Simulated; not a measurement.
Fractional charge and spin in the 6d shell of seaborgium: the spin-up occupation runs from 2 to 3 and the spin-down occupation from 0 to 1; the fullest corner is Sg2+, [Rn] 5f14 6d(up 3, down 1). Calculated with a radial shooting solver on a logarithmic mesh with Libxc functionals: scalar-relativistic Kohn-Sham, r2SCAN, spin-polarised, spherical densities, finite nucleus; meta-GGA in the generalised Kohn-Sham scheme; Fermi nuclear charge, rms radius of each element as measured or else 0.836 A^(1/3) + 0.57 fm. Energy (eV) minus the two flat planes that join the four corners (they meet along the diagonal where the two added fractions sum to one electron); zero is where a piecewise linear energy would lie.

| down \ up | 2 | 2.25 | 2.5 | 2.75 | 3 |
|---|---|---|---|---|---|
| 0 | 0.000 | -1.012 | -1.342 | -1.001 | 0.000 |
| 0.25 | -0.946 | -1.225 | -0.835 | 0.212 | -0.854 |
| 0.5 | -1.262 | -0.822 | 0.273 | -0.749 | -1.140 |
| 0.75 | -0.945 | 0.200 | -0.775 | -1.121 | -0.852 |
| 1 | 0.000 | -0.924 | -1.224 | -0.911 | 0.000 |

Corners above the fullest one (they belong to Sg3+ and the next ion): (up 3, down 0) 22.364 eV, (up 2, down 1) 24.393 eV, (up 2, down 0) 57.797 eV. With half an added electron in each spin the energy lies 0.273 eV from the planes, and with half an added electron in spin up alone -1.342 eV. The planes are only a guide here: the flat-plane condition holds for ground states with one frontier orbital, while this shell is degenerate and averaged over m.

Timing: 25 timed runs behind this needed 0.39 to 1 s of wall time each (median 0.44 s), on one thread (processor not recorded).
